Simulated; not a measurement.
Species: Ac2+. Configuration: [Rn] 7s0.75 7p0.25 (fractional occupations, a model configuration). All-electron calculation, Dirac Kohn-Sham, PBE, spin-unpolarised, spherical densities, point nucleus; open shells fill j = l - 1/2 first. Program: a radial shooting solver on a logarithmic mesh with Libxc functionals.

Normalised radial functions P(r) = r R(r) (large component), r in bohr:

r           6p3/2    7s1/2    7p3/2
0.002067   0.0038   0.0371   0.0016
0.00334    0.0090   0.0458   0.0037
0.005441   0.0206   0.0504   0.0085
0.008793   0.0436   0.0427   0.0181
0.01432    0.0840   0.0125   0.0349
0.02315    0.1330  -0.0393   0.0552
0.03771    0.1431  -0.0761   0.0594
0.06143    0.0230  -0.0202   0.0095
0.09928   -0.1802   0.0968  -0.0748
0.1617    -0.0958   0.0257  -0.0394
0.2614     0.2721  -0.1496   0.1130
0.4258    -0.0082   0.0904  -0.0062
0.6881    -0.4390   0.1500  -0.1772
1.121      0.2778  -0.3034   0.1380
1.826      0.8401  -0.0386   0.2490
2.951      0.4205   0.5819  -0.2774
4.808      0.0546   0.4292  -0.5378
7.77       0.0012   0.0676  -0.1912
12.66      0.0000   0.0012  -0.0100

6p3/2: eigenvalue -32.169 eV, 4 radial nodes at r = 0.0649, 0.183, 0.423, 0.979 bohr, <r> = 2.01 bohr, 90 % of the charge inside 2.88 bohr. 7s1/2: eigenvalue -14.763 eV, 6 radial nodes at r = 0.0163, 0.0667, 0.171, 0.377, 0.812, 1.87 bohr, <r> = 3.71 bohr, 90 % of the charge inside 5.24 bohr. 7p3/2 (empty): eigenvalue -10.046 eV, 5 radial nodes at r = 0.0649, 0.183, 0.421, 0.954, 2.37 bohr, <r> = 4.75 bohr, 90 % of the charge inside 6.71 bohr.

Timing: the run behind this took 0.51 s of wall time on one thread (processor not recorded).
